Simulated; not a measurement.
Charge is removed step by step from the 6s1/2 level of neutral flerovium, starting from [Rn] 5f14 6d10 7s2 7p2. Calculated with a radial shooting solver on a logarithmic mesh with Libxc functionals: Dirac Kohn-Sham, LDA (Slater exchange, Perdew-Wang correlation), spin-unpolarised, spherical densities, finite nucleus; open shells fill j = l - 1/2 first; Fermi nuclear charge, rms radius 6.1 fm (estimated from 0.836 A^(1/3) + 0.57 fm).

removed (e),E - E(0) (eV),eigenvalue (eV),E minus straight line (eV)
0,0.000,-158.41,0.000
0.1,15.916,-159.90,-0.696
0.2,31.981,-161.41,-1.243
0.3,48.198,-162.94,-1.638
0.4,64.569,-164.48,-1.879
0.5,81.095,-166.05,-1.964
0.6,97.779,-167.63,-1.893
0.7,114.62,-169.23,-1.662
0.8,131.62,-170.84,-1.271
0.9,148.79,-172.47,-0.717
1,166.12,-174.11,0.000

Removing the whole electron costs 166.12 eV by Delta-SCF, against 158.41 eV from minus the eigenvalue at the starting occupation. Slater's transition state (half an electron removed) gives 166.05 eV. Integrating minus the eigenvalue over the occupation (Janak's theorem) gives 166.12 eV. The mean slope of the eigenvalue, de/dn, is 15.7 eV per electron.

Timing: 11 timed runs behind this took 0.27 to 0.28 s of wall time each (median 0.27 s), on one thread (processor not recorded).
